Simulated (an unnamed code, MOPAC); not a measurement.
(OCH3SiO1.5)8 cube, neutral singlet in the gas phase. 

Cartesian coordinates (Å):
```xyz
60

Si     2.1703     0.2702     1.4486
Si    -0.0677     2.4757     1.6202
Si    -2.2461     0.2183     1.6771
Si    -0.0217    -1.9970     1.4839
Si     2.0108     0.3946    -1.6923
Si    -0.2426     2.5736    -1.5216
Si    -2.4071     0.3174    -1.4711
Si    -0.1575    -1.8912    -1.6370
O      1.4020     1.7080     1.6811
O      1.2195    -0.9971     1.9410
O      2.5406     0.0609    -0.1549
O     -1.2252     1.4173     2.1610
O     -0.4045     2.9601     0.0825
O     -1.4748    -1.2515     1.6988
O     -2.7826     0.4988     0.1335
O      0.1957    -2.4078    -0.1104
O      1.2342     1.8465    -1.7335
O      0.9976    -0.8284    -2.1725
O     -1.4467     1.5502    -1.9927
O     -1.6332    -1.1370    -1.6707
O      3.5466     0.3127     2.3512
C      4.4706    -0.7610     2.3999
H      4.0042    -1.6898     2.7997
H      5.3033    -0.4738     3.0728
H      4.8950    -0.9863     1.3955
O     -0.0357     3.8253     2.5560
C      0.2229     3.7879     3.9525
H     -0.5447     3.1925     4.4945
H      0.1966     4.8271     4.3366
H      1.2246     3.3560     4.1715
O     -3.5087     0.2022     2.7302
C     -4.5293    -0.7829     2.6988
H     -5.1475    -0.7026     1.7762
H     -5.1918    -0.6245     3.5731
H     -4.1116    -1.8125     2.7538
O     -0.0341    -3.3542     2.4131
C      1.0101    -4.3144     2.3956
H      1.1942    -4.7049     1.3702
H      0.7147    -5.1602     3.0484
H      1.9627    -3.8914     2.7872
O      3.2888     0.4993    -2.7239
C      4.1883    -0.5752    -2.9430
H      4.7473    -0.8383    -2.0170
H      4.9210    -0.2647    -3.7146
H      3.6628    -1.4873    -3.3049
O     -0.3604     3.9259    -2.4438
C      0.4883     5.0529    -2.2748
H      0.4316     5.4571    -1.2398
H      0.1587     5.8422    -2.9793
H      1.5488     4.8023    -2.4991
O     -3.7785     0.3527    -2.3787
C     -4.8513    -0.5549    -2.1891
H     -4.5293    -1.6115    -2.3266
H     -5.6352    -0.3281    -2.9391
H     -5.3001    -0.4542    -1.1752
O     -0.1827    -3.2269    -2.5988
C     -0.4674    -3.1588    -3.9882
H     -1.4742    -2.7256    -4.1807
H     -0.4447    -4.1882    -4.3986
H      0.2851    -2.5460    -4.5327
```
Charge 0, multiplicity 1.

All levels are single points at this geometry (PBE-D3(BJ)/def2-SVP); Pople sets use spherical d functions. Orbital energies aren't observables, and empty levels follow the basis.

PM6 in MOPAC gives HOMO (eV) = -10.34.

Problem. Estimate the HOMO (eV) from each of these levels: PBE-D3(BJ)/def2-SVP in the unnamed code; PBE0-D3(BJ)/def2-SVP in the unnamed code; AM1 in MOPAC; PM3 in MOPAC; PM7 in MOPAC.

Solution. 
| level | HOMO (eV) |
|---|---|
| PBE-D3(BJ)/def2-SVP in the unnamed code | -6.66 |
| PBE0-D3(BJ)/def2-SVP in the unnamed code | -8.34 |
| AM1 in MOPAC | -10.93 |
| PM3 in MOPAC | -8.47 |
| PM7 in MOPAC | -10.34 |
